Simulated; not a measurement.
**Molecular dynamics of CH9BN2S**

input.yaml

```yaml
crystal:
  periodic: [false, false, false]
  atoms:
    - { symbol: B, position_ang: [-0.1225, 0.136193, 0.02678] }
    - { symbol: "N", position_ang: [-0.125343, 0.028328, 1.59192] }
    - { symbol: H, position_ang: [-0.926595, -0.46342, 2.008936] }
    - { symbol: H, position_ang: [0.747085, -0.33675, 1.996679] }
    - { symbol: C, position_ang: [1.297861, 0.140076, -0.675402] }
    - { symbol: H, position_ang: [1.715659, -0.892641, -0.707325] }
    - { symbol: H, position_ang: [1.23588, 0.501422, -1.72138] }
    - { symbol: H, position_ang: [2.033619, 0.784743, -0.154254] }
    - { symbol: "N", position_ang: [-1.285406, -0.388828, -0.614265] }
    - { symbol: H, position_ang: [-2.205073, -0.357236, -0.17151] }
    - { symbol: H, position_ang: [-1.364152, -0.291404, -1.627572] }
    - { symbol: S, position_ang: [-0.385145, 2.64826, 0.590862] }
    - { symbol: H, position_ang: [-1.74585, 2.574493, 0.616683] }
    - { symbol: H, position_ang: [-0.223139, 1.226862, 1.650947] }
basis:
  gaussian: { orbitals: def2-SVP }
hamiltonian:
  xc: pbe
md:
  timestep: 0.5
  n_steps: 200
  ensemble: nve
  temperature: 300.0
  initial_velocities: maxwell_boltzmann
  seed: 4877
```

Launched with:

```bash
$ dft run input.yaml --threads 4 --pin off --max-ram 5120MiB --backend cpu --events-out ev --progress --plain --runs-dir out
```

It starts at the highest image of a converged band. Of that band: The profile has 2 maxima (images 3, 6) with wells between them (image 5): this band takes more than one step, which may be the mechanism or a detour left from its start path. A vibrational analysis at the climbing image gives one clearly imaginary mode, 620i cm⁻¹: a first-order saddle point.

Output, in part (one step line in 4, the closing report, with atoms numbered from 0):

```
md step     0: t =     0.00 fs  T =   300.0 K  F+E_penalty+E_count = -15659.09997644 eV  E_kin = 0.465336 eV  conserved = -15658.63464045 eV  (29 SCF iters)
md step     4: t =     2.00 fs  T =   212.0 K  F+E_penalty+E_count = -15658.96029862 eV  E_kin = 0.328848 eV  conserved = -15658.63145074 eV  (31 SCF iters)
md step     8: t =     4.00 fs  T =   227.5 K  F+E_penalty+E_count = -15658.98679636 eV  E_kin = 0.352815 eV  conserved = -15658.63398092 eV  (32 SCF iters)
md step    12: t =     6.00 fs  T =   163.7 K  F+E_penalty+E_count = -15658.88634771 eV  E_kin = 0.253884 eV  conserved = -15658.63246356 eV  (32 SCF iters)
md step    16: t =     8.00 fs  T =   138.0 K  F+E_penalty+E_count = -15658.84601881 eV  E_kin = 0.214005 eV  conserved = -15658.63201353 eV  (32 SCF iters)
md step    20: t =    10.00 fs  T =   189.8 K  F+E_penalty+E_count = -15658.92855772 eV  E_kin = 0.294456 eV  conserved = -15658.63410203 eV  (31 SCF iters)
md step    24: t =    12.00 fs  T =   157.3 K  F+E_penalty+E_count = -15658.87575731 eV  E_kin = 0.244043 eV  conserved = -15658.63171481 eV  (32 SCF iters)
md step    28: t =    14.00 fs  T =   220.3 K  F+E_penalty+E_count = -15658.97550480 eV  E_kin = 0.341757 eV  conserved = -15658.63374791 eV  (31 SCF iters)
md step    32: t =    16.00 fs  T =   205.6 K  F+E_penalty+E_count = -15658.95093620 eV  E_kin = 0.318842 eV  conserved = -15658.63209374 eV  (31 SCF iters)
md step    36: t =    18.00 fs  T =   270.4 K  F+E_penalty+E_count = -15659.05227510 eV  E_kin = 0.419436 eV  conserved = -15658.63283897 eV  (31 SCF iters)
md step    40: t =    20.00 fs  T =   327.9 K  F+E_penalty+E_count = -15659.14228928 eV  E_kin = 0.508642 eV  conserved = -15658.63364754 eV  (30 SCF iters)
md step    44: t =    22.00 fs  T =   317.1 K  F+E_penalty+E_count = -15659.12566682 eV  E_kin = 0.491861 eV  conserved = -15658.63380593 eV  (30 SCF iters)
md step    48: t =    24.00 fs  T =   283.7 K  F+E_penalty+E_count = -15659.07234603 eV  E_kin = 0.440095 eV  conserved = -15658.63225109 eV  (30 SCF iters)
md step    52: t =    26.00 fs  T =   367.0 K  F+E_penalty+E_count = -15659.20239351 eV  E_kin = 0.569194 eV  conserved = -15658.63319996 eV  (31 SCF iters)
md step    56: t =    28.00 fs  T =   470.4 K  F+E_penalty+E_count = -15659.36451640 eV  E_kin = 0.729708 eV  conserved = -15658.63480845 eV  (31 SCF iters)
md step    60: t =    30.00 fs  T =   382.6 K  F+E_penalty+E_count = -15659.22538733 eV  E_kin = 0.593514 eV  conserved = -15658.63187320 eV  (31 SCF iters)
md step    64: t =    32.00 fs  T =   421.6 K  F+E_penalty+E_count = -15659.28693186 eV  E_kin = 0.653882 eV  conserved = -15658.63304949 eV  (31 SCF iters)
md step    68: t =    34.00 fs  T =   528.4 K  F+E_penalty+E_count = -15659.45293360 eV  E_kin = 0.819626 eV  conserved = -15658.63330736 eV  (30 SCF iters)
md step    72: t =    36.00 fs  T =   591.5 K  F+E_penalty+E_count = -15659.55183217 eV  E_kin = 0.917512 eV  conserved = -15658.63431996 eV  (30 SCF iters)
md step    76: t =    38.00 fs  T =   526.2 K  F+E_penalty+E_count = -15659.44966427 eV  E_kin = 0.816263 eV  conserved = -15658.63340111 eV  (28 SCF iters)
md step    80: t =    40.00 fs  T =   518.4 K  F+E_penalty+E_count = -15659.43692798 eV  E_kin = 0.804117 eV  conserved = -15658.63281084 eV  (30 SCF iters)
md step    84: t =    42.00 fs  T =   606.2 K  F+E_penalty+E_count = -15659.57543682 eV  E_kin = 0.940303 eV  conserved = -15658.63513339 eV  (31 SCF iters)
md step    88: t =    44.00 fs  T =   486.5 K  F+E_penalty+E_count = -15659.38690320 eV  E_kin = 0.754561 eV  conserved = -15658.63234225 eV  (31 SCF iters)
md step    92: t =    46.00 fs  T =   466.3 K  F+E_penalty+E_count = -15659.35522546 eV  E_kin = 0.723349 eV  conserved = -15658.63187605 eV  (30 SCF iters)
md step    96: t =    48.00 fs  T =   598.2 K  F+E_penalty+E_count = -15659.56207655 eV  E_kin = 0.927818 eV  conserved = -15658.63425905 eV  (31 SCF iters)
md step   100: t =    50.00 fs  T =   622.5 K  F+E_penalty+E_count = -15659.60025168 eV  E_kin = 0.965584 eV  conserved = -15658.63466734 eV  (30 SCF iters)
md step   104: t =    52.00 fs  T =   524.3 K  F+E_penalty+E_count = -15659.44529469 eV  E_kin = 0.813312 eV  conserved = -15658.63198251 eV  (31 SCF iters)
md step   108: t =    54.00 fs  T =   581.4 K  F+E_penalty+E_count = -15659.53589372 eV  E_kin = 0.901856 eV  conserved = -15658.63403770 eV  (31 SCF iters)
md step   112: t =    56.00 fs  T =   620.1 K  F+E_penalty+E_count = -15659.59618060 eV  E_kin = 0.961900 eV  conserved = -15658.63428092 eV  (31 SCF iters)
md step   116: t =    58.00 fs  T =   517.8 K  F+E_penalty+E_count = -15659.43543397 eV  E_kin = 0.803107 eV  conserved = -15658.63232737 eV  (31 SCF iters)
md step   120: t =    60.00 fs  T =   531.5 K  F+E_penalty+E_count = -15659.45699653 eV  E_kin = 0.824472 eV  conserved = -15658.63252491 eV  (30 SCF iters)
md step   124: t =    62.00 fs  T =   656.6 K  F+E_penalty+E_count = -15659.65262333 eV  E_kin = 1.018490 eV  conserved = -15658.63413310 eV  (31 SCF iters)
md step   128: t =    64.00 fs  T =   648.4 K  F+E_penalty+E_count = -15659.64020696 eV  E_kin = 1.005788 eV  conserved = -15658.63441944 eV  (30 SCF iters)
md step   132: t =    66.00 fs  T =   567.0 K  F+E_penalty+E_count = -15659.51140008 eV  E_kin = 0.879506 eV  conserved = -15658.63189398 eV  (30 SCF iters)
md step   136: t =    68.00 fs  T =   663.0 K  F+E_penalty+E_count = -15659.66295015 eV  E_kin = 1.028408 eV  conserved = -15658.63454202 eV  (30 SCF iters)
md step   140: t =    70.00 fs  T =   671.8 K  F+E_penalty+E_count = -15659.67603292 eV  E_kin = 1.041991 eV  conserved = -15658.63404212 eV  (30 SCF iters)
md step   144: t =    72.00 fs  T =   573.2 K  F+E_penalty+E_count = -15659.52165870 eV  E_kin = 0.889103 eV  conserved = -15658.63255581 eV  (31 SCF iters)
md step   148: t =    74.00 fs  T =   567.5 K  F+E_penalty+E_count = -15659.51223333 eV  E_kin = 0.880203 eV  conserved = -15658.63203058 eV  (30 SCF iters)
md step   152: t =    76.00 fs  T =   681.5 K  F+E_penalty+E_count = -15659.69246924 eV  E_kin = 1.057017 eV  conserved = -15658.63545210 eV  (30 SCF iters)
md step   156: t =    78.00 fs  T =   550.0 K  F+E_penalty+E_count = -15659.48641167 eV  E_kin = 0.853097 eV  conserved = -15658.63331417 eV  (30 SCF iters)
md step   160: t =    80.00 fs  T =   499.5 K  F+E_penalty+E_count = -15659.40715827 eV  E_kin = 0.774803 eV  conserved = -15658.63235548 eV  (31 SCF iters)
md step   164: t =    82.00 fs  T =   612.3 K  F+E_penalty+E_count = -15659.58492035 eV  E_kin = 0.949816 eV  conserved = -15658.63510463 eV  (30 SCF iters)
md step   168: t =    84.00 fs  T =   538.8 K  F+E_penalty+E_count = -15659.46845902 eV  E_kin = 0.835766 eV  conserved = -15658.63269310 eV  (31 SCF iters)
md step   172: t =    86.00 fs  T =   503.2 K  F+E_penalty+E_count = -15659.41335590 eV  E_kin = 0.780493 eV  conserved = -15658.63286283 eV  (30 SCF iters)
md step   176: t =    88.00 fs  T =   548.6 K  F+E_penalty+E_count = -15659.48351153 eV  E_kin = 0.850880 eV  conserved = -15658.63263147 eV  (31 SCF iters)
md step   180: t =    90.00 fs  T =   629.9 K  F+E_penalty+E_count = -15659.61293116 eV  E_kin = 0.977092 eV  conserved = -15658.63583882 eV  (31 SCF iters)
md step   184: t =    92.00 fs  T =   471.8 K  F+E_penalty+E_count = -15659.36307602 eV  E_kin = 0.731842 eV  conserved = -15658.63123360 eV  (30 SCF iters)
md step   188: t =    94.00 fs  T =   563.3 K  F+E_penalty+E_count = -15659.50809074 eV  E_kin = 0.873704 eV  conserved = -15658.63438692 eV  (31 SCF iters)
md step   192: t =    96.00 fs  T =   622.1 K  F+E_penalty+E_count = -15659.59973580 eV  E_kin = 0.964964 eV  conserved = -15658.63477208 eV  (31 SCF iters)
md step   196: t =    98.00 fs  T =   502.9 K  F+E_penalty+E_count = -15659.41221988 eV  E_kin = 0.780074 eV  conserved = -15658.63214627 eV  (31 SCF iters)
md step   200: t =   100.00 fs  T =   507.0 K  F+E_penalty+E_count = -15659.41936733 eV  E_kin = 0.786442 eV  conserved = -15658.63292502 eV  (32 SCF iters)
Total energy: -15659.41940815 eV, -575.4730489137 hartree
Atom 0 at     0.005735    -0.614625     0.086918 Å, force    -0.045861    -0.635421    -0.654250 eV/Å
Atom 1 at     0.046199    -0.868818     1.494168 Å, force     0.106115     0.185004     0.368485 eV/Å
Atom 2 at    -0.771129    -1.070105     2.078221 Å, force     0.055937     0.120067    -0.189116 eV/Å
Atom 3 at     0.896629    -0.769904     2.066201 Å, force    -0.291551    -0.142980    -0.438230 eV/Å
Atom 4 at     1.363175    -0.399901    -0.739459 Å, force     0.734341     0.136907     0.929551 eV/Å
Atom 5 at     1.410616    -0.967274    -1.692291 Å, force    -0.116044     0.085572     0.074437 eV/Å
Atom 6 at     1.528938     0.669398    -0.947505 Å, force    -0.080592     0.359796    -0.354570 eV/Å
Atom 7 at     2.288222    -0.660718    -0.134341 Å, force    -0.654091    -0.078785    -0.348417 eV/Å
Atom 8 at    -1.230463    -0.730064    -0.652601 Å, force    -0.691052     0.346039    -0.523164 eV/Å
Atom 9 at    -2.096610    -1.098772    -0.231929 Å, force     0.326960     0.318946    -0.031716 eV/Å
Atom 10 at    -1.434343    -0.345943    -1.610595 Å, force     0.640686    -0.589987     1.161458 eV/Å
Atom 11 at    -0.569379     3.679181     0.714721 Å, force    -0.002827    -2.426204     0.294883 eV/Å
Atom 12 at    -1.355450     3.722320    -0.395594 Å, force    -0.017868    -0.159494    -0.004731 eV/Å
Atom 13 at    -0.640448     2.172534     0.829029 Å, force     0.035847     2.480541    -0.284621 eV/Å
Dipole moment:    -0.352765    -0.242129     0.025850 e Å
```

All steps were run. The conserved energy stayed within 0.31 meV per atom of its start (net change 0.12 meV per atom), so the integration is sound. The kinetic energy rose, since the run started high on the potential surface and went downhill. It ends in pieces (CH7BN2 + H2S), so much of that is their flight and rotation, not heat. A run of 0.1 ps of so small a system gives no equilibrium averages. The orbitals stay closed-shell, which can raise the energy where a bond breaks towards radicals; this wasn't checked here.

Between its relaxed ends the band would form B1–S12, N2–H14 and break B1–N2, S12–H14. These pairs go: B1–S12 2.59 → 4.38 Å, N2–H14 1.20 → 3.19 Å, B1–N2 1.57 → 1.43 Å, S12–H14 1.78 → 1.51 Å. In the last frame they stand as before the step (other bonds may differ from the relaxed reactants and products). It ends as CH7BN2 + H2S. Pairs count as bonded within 1.25 times the sum of covalent radii (0.12 Å more for H–H).

Last frame:

```xyz
14
Properties=species:S:1:pos:R:3
B 0.006 -0.615 0.087
N 0.046 -0.869 1.494
H -0.771 -1.070 2.078
H 0.897 -0.770 2.066
C 1.363 -0.400 -0.740
H 1.411 -0.967 -1.692
H 1.529 0.669 -0.948
H 2.288 -0.661 -0.134
N -1.230 -0.730 -0.653
H -2.097 -1.099 -0.232
H -1.434 -0.346 -1.611
S -0.569 3.679 0.715
H -1.355 3.722 -0.396
H -0.640 2.172 0.829
```

The run took 2.1 min on 4 threads of Intel(R) Xeon(R) 6975P-C (Granite Rapids) (shared host), peak memory 0.17 GiB.
